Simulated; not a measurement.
Neutral protactinium, 91 electrons, occupied as [Hg] 5f3 6p5 6d1 7s2 (not the ground configuration). Calculated with a radial shooting solver on a logarithmic mesh with Libxc functionals: scalar-relativistic Kohn-Sham, OLYP, spin-polarised, spherical densities, finite nucleus; open shells are filled with parallel spins first (spin-orbit coupling, left out, can overturn this in heavy ions); Fermi nuclear charge, rms radius 5.6995 fm.

Unscreened Slater integrals over Kohn-Sham orbitals (cm^-1). They are taken over the spin-up orbitals. Empty in this configuration: 7p.

\begin{tabular}{lr}
integral & value \\ \hline
F0(5f,5f) & 125410 \\
F2(5f,5f) & 60181 \\
F4(5f,5f) & 38498 \\
F6(5f,5f) & 27972 \\
F0(5f,6d) & 77702 \\
F2(5f,6d) & 27389 \\
F4(5f,6d) & 15245 \\
G1(5f,6d) & 20527 \\
G3(5f,6d) & 14146 \\
G5(5f,6d) & 10329 \\
F0(5f,7s) & 61050 \\
G3(5f,7s) & 5343.6 \\
F0(5f,6p) & 112540 \\
F2(5f,6p) & 52977 \\
G2(5f,6p) & 40328 \\
G4(5f,6p) & 28800 \\
F0(5f,7p) & 39168 \\
F2(5f,7p) & 6151.4 \\
G2(5f,7p) & 1675.3 \\
G4(5f,7p) & 1432.8 \\
F0(6d,6d) & 63033 \\
F2(6d,6d) & 32327 \\
F4(6d,6d) & 21169 \\
F0(6d,7s) & 53813 \\
G2(6d,7s) & 20933 \\
F0(6d,6p) & 76304 \\
F2(6d,6p) & 33911 \\
G1(6d,6p) & 35138 \\
G3(6d,6p) & 21956 \\
F0(6d,7p) & 37024 \\
F2(6d,7p) & 12649 \\
G1(6d,7p) & 8686.9 \\
G3(6d,7p) & 5980.7 \\
F0(7s,7s) & 48783 \\
F0(7s,6p) & 60226 \\
G1(7s,6p) & 5747.5 \\
F0(7s,7p) & 35590 \\
G1(7s,7p) & 16931 \\
F0(6p,6p) & 106090 \\
F2(6p,6p) & 58022 \\
F0(6p,7p) & 38887 \\
F2(6p,7p) & 7134.1 \\
G0(6p,7p) & 1077.3 \\
G2(6p,7p) & 1475.4 \\
F0(7p,7p) & 29717 \\
F2(7p,7p) & 15373 \\
\end{tabular}

Derived for the open shells (J is the average intra-shell exchange parameter used in DFT+U). 5f: F4/F2 = 0.640, F6/F2 = 0.465, J = (286 F2 + 195 F4 + 250 F6)/6435 = 4928 cm^-1. 6p: J = F2/5 = 11600 cm^-1. 6d: Racah B = F2/49 - 5 F4/441 = 419.7 cm^-1, C = 35 F4/441 = 1680 cm^-1, C/B = 4.00, F4/F2 = 0.655, J = (F2 + F4)/14 = 3821 cm^-1.

Run time: the calculation behind this took 0.35 s on one thread (processor not recorded).
